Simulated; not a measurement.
The numbers below are computed, except where a source is named.
Ionisation ladder of thorium, from Th LXVII to Th LXXXVIII. Each ion is in the ground configuration listed by NIST, and IE = E(next ion) - E(this ion). Level of theory: Dirac Kohn-Sham, PBE, spin-unpolarised, spherical densities, finite nucleus; open shells fill j = l - 1/2 first; Fermi nuclear charge, rms radius 5.7848 fm (a radial shooting solver on a logarithmic mesh with Libxc functionals).

Th LXVII: configuration [Ar] 3d6; E (hartree) -22111.3450; IE, Delta-SCF (eV) 7648.9; -e(HOMO) (eV) 7563.5; HOMO 3d5/2; <r> HOMO (bohr) 0.136; IE, NIST (eV) 7650; kind theory; error (eV) -1.1
Th LXVIII: configuration [Ar] 3d5; E (hartree) -21830.2522; IE, Delta-SCF (eV) 7820.8; -e(HOMO) (eV) 7734.6; HOMO 3d5/2; <r> HOMO (bohr) 0.135; IE, NIST (eV) 7810; kind theory; error (eV) +10.8
Th LXIX: configuration [Ar] 3d4; E (hartree) -21542.8449; IE, Delta-SCF (eV) 8187.3; -e(HOMO) (eV) 8097.6; HOMO 3d3/2; <r> HOMO (bohr) 0.130; IE, NIST (eV) 8180; kind theory; error (eV) +7.3
Th LXX: configuration [Ar] 3d3; E (hartree) -21241.9685; IE, Delta-SCF (eV) 8367.6; -e(HOMO) (eV) 8277.2; HOMO 3d3/2; <r> HOMO (bohr) 0.129; IE, NIST (eV) 8350; kind theory; error (eV) +17.6
Th LXXI: configuration [Ar] 3d2; E (hartree) -20934.4652; IE, Delta-SCF (eV) 8549.3; -e(HOMO) (eV) 8458.2; HOMO 3d3/2; <r> HOMO (bohr) 0.128; IE, NIST (eV) 8550; kind theory; error (eV) -0.7
Th LXXII: configuration [Ar] 3d1; E (hartree) -20620.2855; IE, Delta-SCF (eV) 8732.2; -e(HOMO) (eV) 8640.5; HOMO 3d3/2; <r> HOMO (bohr) 0.127; IE, NIST (eV) 8720; kind theory; error (eV) +12.2
Th LXXIII: configuration [Ar]; E (hartree) -20299.3821; IE, Delta-SCF (eV) 9234.3; -e(HOMO) (eV) 9156.1; HOMO 3p3/2; <r> HOMO (bohr) 0.149; IE, NIST (eV) 9220; kind theory; error (eV) +14.3
Th LXXIV: configuration [Ne] 3s2 3p5; E (hartree) -19960.0266; IE, Delta-SCF (eV) 9391.1; -e(HOMO) (eV) 9312.6; HOMO 3p3/2; <r> HOMO (bohr) 0.148; IE, NIST (eV) 9370; kind theory; error (eV) +21.1
Th LXXV: configuration [Ne] 3s2 3p4; E (hartree) -19614.9119; IE, Delta-SCF (eV) 9548.1; -e(HOMO) (eV) 9469.5; HOMO 3p3/2; <r> HOMO (bohr) 0.147; IE, NIST (eV) 9540; kind theory; error (eV) +8.1
Th LXXVI: configuration [Ne] 3s2 3p3; E (hartree) -19264.0268; IE, Delta-SCF (eV) 9705.2; -e(HOMO) (eV) 9626.6; HOMO 3p3/2; <r> HOMO (bohr) 0.147; IE, NIST (eV) 9690; kind theory; error (eV) +15.2
Th LXXVII: configuration [Ne] 3s2 3p2; E (hartree) -18907.3674; IE, Delta-SCF (eV) 10827.4; -e(HOMO) (eV) 10739.7; HOMO 3p1/2; <r> HOMO (bohr) 0.132; IE, NIST (eV) 10790; kind theory; error (eV) +37.4
Th LXXVIII: configuration [Ne] 3s2 3p1; E (hartree) -18509.4694; IE, Delta-SCF (eV) 11002.5; -e(HOMO) (eV) 10915.0; HOMO 3p1/2; <r> HOMO (bohr) 0.131; IE, NIST (eV) 10970; kind theory; error (eV) +32.5
Th LXXIX: configuration [Ne] 3s2; E (hartree) -18105.1367; IE, Delta-SCF (eV) 11385.1; -e(HOMO) (eV) 11305.1; HOMO 3s1/2; <r> HOMO (bohr) 0.141; IE, NIST (eV) 11340; kind theory; error (eV) +45.1
Th LXXX: configuration [Ne] 3s1; E (hartree) -17686.7434; IE, Delta-SCF (eV) 11545.3; -e(HOMO) (eV) 11465.0; HOMO 3s1/2; <r> HOMO (bohr) 0.140; IE, NIST (eV) 11510; kind theory; error (eV) +35.3
Th LXXXI: configuration [Ne]; E (hartree) -17262.4604; IE, Delta-SCF (eV) 24122; -e(HOMO) (eV) 23913; HOMO 2p3/2; <r> HOMO (bohr) 0.0563; IE, NIST (eV) 24060; kind theory; error (eV) +61.9
Th LXXXII: configuration [He] 2s2 2p5; E (hartree) -16375.9984; IE, Delta-SCF (eV) 24541; -e(HOMO) (eV) 24331; HOMO 2p3/2; <r> HOMO (bohr) 0.0560; IE, NIST (eV) 24480; kind theory; error (eV) +61.0
Th LXXXIII: configuration [He] 2s2 2p4; E (hartree) -15474.1341; IE, Delta-SCF (eV) 24961; -e(HOMO) (eV) 24751; HOMO 2p3/2; <r> HOMO (bohr) 0.0557; IE, NIST (eV) 24940; kind theory; error (eV) +21.5
Th LXXXIV: configuration [He] 2s2 2p3; E (hartree) -14556.8169; IE, Delta-SCF (eV) 25383; -e(HOMO) (eV) 25172; HOMO 2p3/2; <r> HOMO (bohr) 0.0554; IE, NIST (eV) 25360; kind theory; error (eV) +22.8
Th LXXXV: configuration [He] 2s2 2p2; E (hartree) -13624.0166; IE, Delta-SCF (eV) 29548; -e(HOMO) (eV) 29292; HOMO 2p1/2; <r> HOMO (bohr) 0.0459; IE, NIST (eV) 29410; kind theory; error (eV) +138.0
Th LXXXVI: configuration [He] 2s2 2p1; E (hartree) -12538.1465; IE, Delta-SCF (eV) 30059; -e(HOMO) (eV) 29804; HOMO 2p1/2; <r> HOMO (bohr) 0.0456; IE, NIST (eV) 29970; kind theory; error (eV) +89.1
Th LXXXVII: configuration [He] 2s2; E (hartree) -11433.4962; IE, Delta-SCF (eV) 30799; -e(HOMO) (eV) 30600; HOMO 2s1/2; <r> HOMO (bohr) 0.0563; IE, NIST (eV) 30680; kind theory; error (eV) +118.8
Th LXXXVIII: configuration [He] 2s1; E (hartree) -10301.6628; IE, Delta-SCF (eV) 31188; -e(HOMO) (eV) 30996; HOMO 2s1/2; <r> HOMO (bohr) 0.0561; IE, NIST (eV) 31123; kind theory; error (eV) +65.2

Reference values: NIST Atomic Spectra Database (exp. = measured, semi-emp. = semi-empirical, theory = theoretical value adopted there). Errors are taken from the NIST values before rounding. The ionisation energy per charge of the ion left behind rises most, in proportion, at Th LXXXI ([Ne]), from 144.32 to 297.80 eV. Spin polarisation and multiplet splitting are left out, so open shells lie too high by an amount that depends on their filling.

Beside tabulated values, note that spin-unpolarised runs miss the spin-polarisation part of the exchange energy of open shells.

Timing: 23 timed runs behind this took 0.01 to 0.06 s of wall time each (median 0.04 s), on one thread (processor not recorded).
